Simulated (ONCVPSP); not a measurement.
## How hard is this copper ONCV potential?

| Quantity | Value |
| --- | --- |
| Element | Cu |
| Generator | ONCVPSP 4.0.1 |
| Type | optimised norm-conserving Vanderbilt (ONCV) |
| Functional | PBE |
| Relativity | scalar-relativistic |
| Frozen core | [Ne] 3s2 |
| Valence charge | 17 |
| Reference configuration | 3p6 3d10 4s1 |
| Partial waves | 4s: rc 1.70 bohr, ncon 4, nbas 7, qcut 3.4 1/bohr, 2 projectors, debl 1 Ha; 3p: rc 0.65 bohr, ncon 5, nbas 10, qcut 15.3 1/bohr, 2 projectors, debl 1.9 Ha; 3d: rc 0.90 bohr, ncon 5, nbas 10, qcut 20.8 1/bohr, 3 projectors, debl 2.4 Ha; f scattering state at 0.18 Ha: rc 1.65 bohr, ncon 4, nbas 8, qcut 7.8 1/bohr, 3 projectors, debl 1.1 Ha |
| Local potential | polynomial inside 0.50 bohr (lpopt 5, dvloc0 2 Ha) |
| Core correction | Teter function, fcfact 5.75, rcfact 1.1 |

In the p channel the program set the typed energies aside and used -2.651, 0.250 Ha.

For each optimised wave give the share of its norm inside rc, the residual kinetic energy above qcut (Ha) and the cutoffs (Ha) for errors of 10, 1, 0.1 and 0.01 mHa per electron.

```csv
wave,norm inside rc,residual KE,10 mHa,1 mHa,0.1 mHa,0.01 mHa
4s,0.131,5.1e-04,3.1,5.2,20.2,41.8
s projector 2,0.152,7.0e-03,5.1,37.4,56.6,64.8
3p,0.415,6.5e-05,61.2,92.5,113.1,264.4
p projector 2,0.024,1.0e-04,24.3,37.9,122.9,856.8
3d,0.527,2.8e-05,114.9,140.9,165.0,not reached
d projector 2,0.054,1.5e-08,97.2,128.9,154.9,175.7
d projector 3,0.060,1.2e-07,109.9,141.1,166.9,187.4
f projector 1,0.000,7.4e-10,0.3,0.6,1.4,3.9
f projector 2,0.024,1.5e-06,4.3,11.6,19.9,26.2
f projector 3,0.079,2.2e-05,10.9,19.7,26.7,32.2
```

The occupied waves need 141 Ha and 165 Ha for 1 and 0.1 mHa. Rows with under 1 % of the norm inside rc give no meaningful cutoff. Note: ghosts flagged at negative energy: s at -277.7 eV; GHOST(+) flagged for s at 77.2 eV. A true bound ghost makes a file unfit for plane-wave use. 1 of 4 tests not solved or not reliable.

The ONCVPSP run behind this needed 5.6 s of wall time on one thread (processor not recorded).
